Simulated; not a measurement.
Task: Name a neutral molecule of C, Ge, Si and H with LUMO energy (B3LYP/def2-TZVPP) between -0.80 and -0.50 eV and size of the dipole moment (ωB97M-V/def2-TZVPP) between 0.40 and 0.70 D (PBE0-D4/def2-TZVP geometry).

Result: `C#C[SiH2][GeH3]` (-0.54 eV, 0.47 D); `C=[CH][GeH2][SiH3]` (-0.66 eV, 0.56 D). Other molecules can fit too; these were computed, each in one conformer that needn't be the lowest.

B3LYP here is the variant with VWN-RPA as its local correlation; programs differ in this.

Wall time of a run on species here: PBE0-D4/def2-TZVP vibrational analysis, 2 min. It ran on 4 threads (processor not recorded). Development build of the program.
